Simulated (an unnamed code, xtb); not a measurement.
One start, two levels: Cl2H4O2Si2 (intended: SMILES O[Si@H](Cl)[Si@H](O)Cl), all coordinates scaled by 1.20.

```xyz
10

O     -0.1272    -2.5708     1.1714
Si     0.3499    -0.5675     1.2070
Cl    -1.3013     0.6682     2.6425
Si     0.2743     0.4193    -1.2846
O      0.7566     2.4214    -1.2497
Cl    -2.0362     0.1240    -2.2274
H     -1.2363    -2.6094     0.7461
H      1.9729    -0.3614     1.8674
H      1.4352    -0.4475    -2.2913
H     -0.0880     2.9237    -0.5813
```
Charge 0, spin multiplicity 1.

With GFN2-xTB as run in xtb the first stationary point (very flat minimum (lowest mode 17 cm⁻¹; its symmetry is not resolved)) lies 170.1 kcal/mol below the start; the intended bonds are there; point group C2.

Problem. What does PBE0/def2-TZVP, restricted (unnamed code) give from the same start?

Solution. The same connectivity: the first stationary point (minimum) lies 188.9 kcal/mol below the start; the intended bonds are there; point group C2.
Distances (Å): O1–Si2 1.634, O1–H7 0.961, Si2–Cl3 2.076, Si2–Si4 2.350, Si2–H8 1.478, Si4–O5 1.634, Si4–Cl6 2.076, Si4–H9 1.478, O5–H10 0.961; angles (°): Si2–O1–H7 116.8, O1–Si2–Cl3 111.7, O1–Si2–Si4 111.6, O1–Si2–H8 106.3, Cl3–Si2–Si4 102.6, Cl3–Si2–H8 106.8, Si4–Si2–H8 117.8, Si2–Si4–O5 111.6, Si2–Si4–Cl6 102.6, Si2–Si4–H9 117.8, O5–Si4–Cl6 111.7, O5–Si4–H9 106.3, Cl6–Si4–H9 106.8, Si4–O5–H10 116.8. PBE0: Another start of this set ends 30.8 kcal/mol lower at this level (O[Si@H](Cl)O[SiH2]Cl; C1). Bonds are judged by distance (1.2 times the sum of covalent radii, 1.32 for bridging hydrogen, 1.5 where pieces are held stiffly; atoms across a flat four-ring of two O, N, S or halogen bridges, and doubly bridged s-block atoms, are not joined).
